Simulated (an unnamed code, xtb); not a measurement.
**Two isomers of C3H5BF2Se**

Structure a: `C=C[Se]CB(F)F`, a singlet. Structure b: `FB(F)[C@@H]1CC[Se]1`, a singlet. Both are isolated molecules in the gas phase, relaxed with PBE-D3(BJ)/def2-SVP; each stands in its lowest conformer found.

a (Å):

```xyz
12

C    -2.3670    1.4390   -1.4053
C    -1.7762    0.9031   -0.3223
C     0.5579   -0.0520    1.2238
B    -0.4270   -0.5178    2.3414
F    -1.3663    0.3050    2.8283
F    -0.4008   -1.7532    2.8436
Se   -0.4713   -0.4868   -0.4330
H    -3.1769    2.1758   -1.2848
H    -2.0843    1.1608   -2.4332
H    -2.0661    1.1872    0.7030
H     0.8228    1.0205    1.2053
H     1.4716   -0.6716    1.1544
```

b (Å):

| atom | x (Å) | y (Å) | z (Å) |
| --- | --- | --- | --- |
| C | 0.1324 | 1.4054 | 0.6871 |
| C | -0.9253 | 1.7262 | -0.3868 |
| C | -0.7236 | 0.5198 | -1.3235 |
| B | -0.1930 | 0.2789 | 1.7148 |
| F | -1.3200 | -0.4434 | 1.6298 |
| F | 0.6251 | 0.0004 | 2.7359 |
| Se | 1.1276 | 0.1948 | -0.6253 |
| H | 0.7545 | 2.2400 | 1.0598 |
| H | -1.9589 | 1.8370 | 0.0053 |
| H | -0.6564 | 2.6626 | -0.9150 |
| H | -0.7507 | 0.7243 | -2.4096 |
| H | -1.3653 | -0.3483 | -1.0821 |

Q: Which of the two would you expect CCSD(T)/def2-SVP + ΔMP2/def2-TZVPP electronic energies to favour?

A: Structure b; the calculation gives E(b) − E(a) = −26.2 kJ/mol.

The same difference at several levels:

| level | geometry | E(b) − E(a) (kJ/mol) | departure from the last row (kJ/mol) | job, with rough time for the two |
| --- | --- | --- | --- | --- |
| GFN2-xTB | GFN2-xTB | −63.1 | −36.9 | optimisation |
| HF/STO-3G | GFN2-xTB | −108.7 | −82.5 | single point, 0.46 s |
| r2SCAN-D4/def2-SVP | GFN2-xTB | −30.7 | −4.5 | single point, 2.4 s |
| PBE-D3(BJ)/def2-SVP | PBE-D3(BJ)/def2-SVP | −33.1 | −6.9 | optimisation, 39 s |
| HF/def2-SVP | PBE-D3(BJ)/def2-SVP | −14.5 | +11.7 | part of the CCSD(T) run |
| MP2/def2-SVP | PBE-D3(BJ)/def2-SVP | −36.7 | −10.5 | part of the CCSD(T) run |
| CCSD(T)/def2-SVP | PBE-D3(BJ)/def2-SVP | −28.6 | −2.4 | single point |
| CCSD(T)/def2-SVP + ΔMP2/def2-TZVPP | PBE-D3(BJ)/def2-SVP | −26.2 |  | single point, 50 s |

As drawn, b has 2 C–C in place of 1 C=C. Structure a has no ring, b a 4-membered ring.

None of the levels shown reverses the order. The largest departure from CCSD(T)/def2-SVP + ΔMP2/def2-TZVPP is that of HF/STO-3G, 82.5 kJ/mol. The last row adds to CCSD(T) the change of the MP2 difference between the two basis sets, here +2.4 kJ/mol.

With thermal terms from frequencies at re-optimised GFN2-xTB minima (ideal gas, soft modes damped towards free rotors, one conformer each, 298.15 K, 1 atm): the zero-point term adds +10.1 kJ/mol; ΔH is −19.6 and ΔG −11.7 kJ/mol.

The correlated steps freeze 15 core orbitals; the filled d shell of Se is correlated, in a basis made for valence electrons. Mirror images aren't counted in ΔG. Codes used: unnamed code, xtb 6.7.1; the last row on 4 threads of Intel(R) Xeon(R) Platinum 8375C CPU @ 2.90GHz (Ice Lake) on a shared host.

Wall-clock times with 12 atoms in the input: unnamed code (10 runs), 0.22 to 29 s each. They ran on 4 threads of Intel Xeon Platinum 8375C (Ice Lake). Each time covers all that its run computed. The machines were shared, so the times are rough. The unnamed code was a development build.
